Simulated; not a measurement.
Input (B3LYP/def2-TZVPD):

Input:
```yaml
crystal:
  periodic: [false, false, false]
  atoms:
    - {symbol: C, position_ang: [-1.86022533, 0.13235046, -0.03896385]}
    - {symbol: C, position_ang: [-1.18939711, -1.23621675, 0.08106605]}
    - {symbol: C, position_ang: [0.20747853, -1.11715735, 0.69852570]}
    - {symbol: C, position_ang: [1.03061504, -0.07649461, 0.01370482]}
    - {symbol: C, position_ang: [0.39570747, 1.24846777, -0.25252696]}
    - {symbol: C, position_ang: [-1.00362491, 1.09853250, -0.85757358]}
    - {symbol: N, position_ang: [2.39361630, -0.05723220, 0.33137802]}
    - {symbol: H, position_ang: [-2.01582851, 0.54776923, 0.96354220]}
    - {symbol: H, position_ang: [-2.84919193, 0.02874722, -0.49239676]}
    - {symbol: H, position_ang: [-1.80462092, -1.90982034, 0.68251932]}
    - {symbol: H, position_ang: [-1.10562049, -1.68228394, -0.91482477]}
    - {symbol: H, position_ang: [0.71788278, -2.08617342, 0.66970373]}
    - {symbol: H, position_ang: [0.10038923, -0.86583896, 1.77021986]}
    - {symbol: H, position_ang: [0.31424116, 1.82181091, 0.68970354]}
    - {symbol: H, position_ang: [1.03102980, 1.84939795, -0.91251469]}
    - {symbol: H, position_ang: [-0.91453132, 0.71928795, -1.88032912]}
    - {symbol: H, position_ang: [-1.48745301, 2.07628480, -0.92001520]}
    - {symbol: H, position_ang: [2.94888315, 0.57330655, -0.23030121]}
    - {symbol: H, position_ang: [2.82618385, -0.96875465, 0.38965392]}
basis:
  gaussian:
    orbitals: def2-TZVPD
hamiltonian:
  xc: {name: B3LYP}
magnetization: {spin_polarized: true, initial_magnetization: 1}
output: {forces: true}
```

Output:

```
Functional definition: B3LYP
integrals: 0.43 GiB planned
1835 factors; their error is unknown
0.58 GiB of the device are held for the grids
2.66 GiB of device memory are held for the factors and their scratch space
mean field: 4.00 GiB planned
mean field evaluation 1: about -7891.6861 eV, gradient 6.3e1 eV
mean field evaluation 2: about -7860.6513 eV, gradient 9.9e1 eV
mean field evaluation 4: about -7909.9998 eV, gradient 6.6e0 eV
mean field evaluation 8: about -7910.1784 eV, gradient 2.4e-1 eV
mean field evaluation 16: about -7910.1221 eV, gradient 1.3e-3 eV
mean field -7910.12213847 eV, -290.6916269156 hartree, gradient 6.2e-5 eV, S^2 0.753683; 0 other end points of the search recorded, 0 dependent functions left out
the calculation of the forces begins
reference -7910.12248387 eV, -290.6916396086 hartree; 28, 27 occupied and 339, 340 virtual orbitals, 1835 factors
Total energy: -7910.12248387 eV, -290.6916396086 hartree
Atom 0 at    -1.860225     0.132350    -0.038964 Å, force    -0.027743     0.001607    -0.001493 eV/Å
Atom 1 at    -1.189397    -1.236217     0.081066 Å, force    -0.022355    -0.021061     0.002420 eV/Å
Atom 2 at     0.207479    -1.117157     0.698526 Å, force     0.008838    -0.038256    -0.002244 eV/Å
Atom 3 at     1.030615    -0.076495     0.013705 Å, force     0.036281     0.018521     0.053250 eV/Å
Atom 4 at     0.395707     1.248468    -0.252527 Å, force     0.013831     0.024504    -0.027475 eV/Å
Atom 5 at    -1.003625     1.098532    -0.857574 Å, force    -0.019111     0.019715    -0.013973 eV/Å
Atom 6 at     2.393616    -0.057232     0.331378 Å, force    -0.011945    -0.017539    -0.045991 eV/Å
Atom 7 at    -2.015829     0.547769     0.963542 Å, force    -0.019517     0.005240     0.009171 eV/Å
Atom 8 at    -2.849192     0.028747    -0.492397 Å, force    -0.016670     0.000771    -0.001381 eV/Å
Atom 9 at    -1.804621    -1.909820     0.682519 Å, force    -0.007752    -0.014617     0.003596 eV/Å
Atom 10 at    -1.105620    -1.682284    -0.914825 Å, force    -0.007937    -0.019402    -0.007571 eV/Å
Atom 11 at     0.717883    -2.086173     0.669704 Å, force     0.003741    -0.012308     0.008367 eV/Å
Atom 12 at     0.100389    -0.865839     1.770220 Å, force     0.005688    -0.003755     0.018662 eV/Å
Atom 13 at     0.314241     1.821811     0.689704 Å, force     0.007160     0.014748     0.011224 eV/Å
Atom 14 at     1.031030     1.849398    -0.912515 Å, force     0.005836     0.014018    -0.002216 eV/Å
Atom 15 at    -0.914531     0.719288    -1.880329 Å, force    -0.005622     0.009691    -0.019268 eV/Å
Atom 16 at    -1.487453     2.076285    -0.920015 Å, force    -0.005479     0.013945    -0.007887 eV/Å
Atom 17 at     2.948883     0.573307    -0.230301 Å, force     0.031864     0.008194     0.008950 eV/Å
Atom 18 at     2.826184    -0.968755     0.389654 Å, force     0.030892    -0.004018     0.013860 eV/Å
Dipole moment:     0.133378    -0.058974    -0.120293 e Å
```

It need not be the lowest isomer of its formula.
